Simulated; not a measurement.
Program: an electronic-structure code.

input.yaml

```yaml
crystal:
  periodic: [false, false, false]
  atoms:
    - { symbol: B, position_ang: [0.324557, 1.397126, 0.217296] }
    - { symbol: C, position_ang: [0.37648, -0.006539, 0.987085] }
    - { symbol: Si, position_ang: [-0.32936, -1.245567, -0.307892] }
    - { symbol: Al, position_ang: [-0.449731, 0.683575, -1.552106] }
    - { symbol: H, position_ang: [0.675248, 2.403412, 0.722379] }
    - { symbol: H, position_ang: [-0.184029, 0.040291, 1.9376] }
    - { symbol: H, position_ang: [1.414814, -0.230624, 1.292885] }
    - { symbol: H, position_ang: [0.635167, -2.297026, -0.581043] }
    - { symbol: H, position_ang: [-1.500189, -1.929534, 0.21362] }
    - { symbol: H, position_ang: [-0.879857, 1.133685, -2.926825] }
basis:
  gaussian: { orbitals: STO-3G }
hamiltonian:
  xc: b3lyp
neb:
  order_check: false
  images: 6
  f_tol: 0.05
  max_iterations: 8
  climbing: false
  final_atoms:
    - { symbol: B, position: [0.05473262, 1.07022638, 0.65210091] }
    - { symbol: C, position: [0.11172509, -0.19253083, 1.48651989] }
    - { symbol: Si, position: [-0.0231183, -0.95527303, -0.31925411] }
    - { symbol: Al, position: [-0.08020712, 1.20918413, -1.37113354] }
    - { symbol: H, position: [1.20305516, 1.57763851, -2.05691129] }
    - { symbol: H, position: [-0.73991664, -0.39415525, 2.14984967] }
    - { symbol: H, position: [1.0548263, -0.39735743, 2.01090422] }
    - { symbol: H, position: [1.154932, -1.79161823, -0.41342918] }
    - { symbol: H, position: [-1.21762778, -1.77011676, -0.24601257] }
    - { symbol: H, position: [-1.43530133, 1.59280152, -1.889635] }
  initial_path: idpp
```

Launched with:

```bash
$ dft run input.yaml --threads 1 --pin off --max-ram 2048MiB --backend cpu --events-out ev --progress --plain --runs-dir out
```

Task: Does this input run?

Result: The input was rejected before any iteration.

```
Error: 10 input errors — fix all and re-run
  1. invalid value for `neb.final_atoms`: atom 0 takes position alone, and under basis.gaussian position_ang alone
  2. invalid value for `neb.final_atoms`: atom 1 takes position alone, and under basis.gaussian position_ang alone
  3. invalid value for `neb.final_atoms`: atom 2 takes position alone, and under basis.gaussian position_ang alone
  4. invalid value for `neb.final_atoms`: atom 3 takes position alone, and under basis.gaussian position_ang alone
  5. invalid value for `neb.final_atoms`: atom 4 takes position alone, and under basis.gaussian position_ang alone
  6. invalid value for `neb.final_atoms`: atom 5 takes position alone, and under basis.gaussian position_ang alone
  7. invalid value for `neb.final_atoms`: atom 6 takes position alone, and under basis.gaussian position_ang alone
  8. invalid value for `neb.final_atoms`: atom 7 takes position alone, and under basis.gaussian position_ang alone
  9. invalid value for `neb.final_atoms`: atom 8 takes position alone, and under basis.gaussian position_ang alone
 10. invalid value for `neb.final_atoms`: atom 9 takes position alone, and under basis.gaussian position_ang alone
```

Run time: the B3LYP/STO-3G path search behind this (10 atoms in its input) lasted 0.02 s of wall time on one thread of Arm Neoverse V1. The host was shared, and the program was a development build.
